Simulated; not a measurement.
Bi3+, 80 electrons, occupied as [Kr] 4d10 4f14 5s2 5p5 5d10 6s2 6p1 (not the ground configuration).

All-electron calculation, scalar-relativistic Kohn-Sham, PBE, spin-polarised, spherical densities, point nucleus; open shells are filled with parallel spins first (spin-orbit coupling, left out, can overturn this in heavy ions). Program: a radial shooting solver on a logarithmic mesh with Libxc functionals.

Energy parts (eV):
total: -585737.31
kinetic: 664687.37
electron-nucleus: -1461556.39
Hartree: 221831.68
exchange-correlation: -10699.97

Orbitals (lengths in bohr, moments of r in powers of bohr; <r^-3> diverges for s and p1/2):
orbital  occ.  eigenvalue (eV)      <r>  <r^-3>
1s up       1        -90728.17  0.01578       -
1s down     1        -90727.98  0.01578       -
2s up       1        -16332.44  0.06646       -
2s down     1        -16332.34  0.06646       -
2p up       3        -13972.95  0.06054   31050
2p down     3        -13972.79  0.06054   31050
3s up       1        -3971.282   0.1715       -
3s down     1        -3971.160   0.1715       -
3p up       3        -3297.376   0.1737    7237
3p down     3        -3297.237   0.1737    7237
3d up       5        -2621.589   0.1575   871.4
3d down     5        -2621.451   0.1575   871.4
4s up       1        -940.7315   0.3770       -
4s down     1        -940.5102   0.3770       -
4p up       3        -719.9634   0.4025    1792
4p down     3        -719.7349   0.4025    1792
4d up       5        -467.9292   0.4224   191.5
4d down     5        -467.6659   0.4222   191.6
4f up       7        -190.4000   0.4404   39.41
4f down     7        -190.0705   0.4400   39.47
5s up       1        -194.5466   0.8267       -
5s down     1        -193.4212   0.8268       -
5p up       3        -131.9178   0.9387   351.0
5p down     2        -130.8172   0.9395   350.4
5d up       5         -61.4066    1.186   26.33
5d down     5         -60.4435    1.187   26.19
6s up       1         -43.4092    1.957       -
6s down     1         -42.4603    1.954       -
6p up       1         -30.1647    2.386   48.48
6p down     0         -29.1597    2.393   48.59

The highest occupied level is 6p up at -30.165 eV. Summed over all electrons, <r^2> = 44.84 bohr^2, which gives a Langevin (diamagnetic) susceptibility term of -35.5 x 10^-6 cm^3/mol. The density falls to 0.001 e/bohr^3 at r = 3.71 bohr.

Timing: the run behind this took 0.38 s of wall time on one thread (processor not recorded).
